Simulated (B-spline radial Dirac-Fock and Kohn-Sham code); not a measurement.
# Auger decay of the 4f5/2 hole in Ac

System: the free actinium atom in the configuration [Rn] 6d2 7s1 (not the ground configuration).

The run's input, task.json:

```json
{"items": [{
  "Z": 89,
  "q": 0,
  "cfg": [[1, 0, 2], [2, 0, 2], [2, 1, 6], [3, 0, 2], [3, 1, 6], [3, 2, 10], [4, 0, 2], [4, 1, 6], [4, 2, 10], [4, 3, 14], [5, 0, 2], [5, 1, 6], [5, 2, 10], [6, 0, 2], [6, 1, 6], [6, 2, 2], [7, 0, 1]],
  "A": 227,
  "rrms": 5.6697,
  "do": ["binding", "quiet", "decay"],
  "holes": ["K", "L1", "L2", "L3", "M1", "M2", "M3", "M4", "M5", "N1", "N2", "N3", "N4", "N5", "N6", "N7"]
}]}
```

Launch: `python xray_run.py task.json out`

Calculated with a B-spline atomic structure program, using independent-particle radiative and Coulomb Auger rates from relativistic LDA hole-state orbitals, with Dirac-Fock energies. Kinetic energies are configuration averages from the vacuum level; the two-hole energies are estimated from single-hole states.

```tsv
transition	kinetic energy (eV)	width (meV)	share (%)
N6-O1P3	7.24	1.86	1.6
N6-O3O4	35.00	17.9	15.8
N6-O2P1	–	5.84	5.1
N6-O3O5	42.56	12.5	11.0
N6-O2P2	60.09	2.87	2.5
N6-O2P3	67.57	5.42	4.8
N6-O3P1	–	2.88	2.5
N6-O2P4	87.66	0.417	0.4
N6-O2Q1	87.86	0.380	0.3
N6-O2P5	87.89	0.526	0.5
N6-O3P2	102.3	2.33	2.1
N6-O3P3	110.2	1.53	1.3
N6-O4O4	127.2	14.3	12.6
N6-O3P4	130.1	0.399	0.4
N6-O4O5	133.3	21.4	18.9
N6-O5O5	139.9	3.04	2.7
N6-O4P1	–	1.46	1.3
N6-O5P1	–	0.649	0.6
N6-O4P2	194.0	5.33	4.7
N6-O5P2	200.0	4.18	3.7
N6-O4P3	201.5	3.77	3.3
N6-O5P3	207.8	1.89	1.7
```

A dash stands for an energy that rests on an unreliable hole state.

The listed channels hold 98 % of the non-radiative rate. Summed by principal shells, of 0.114 eV in all: NOO 60.9 %, NOP 37.5 %, NPP 0.9 %, NOQ 0.7 %.
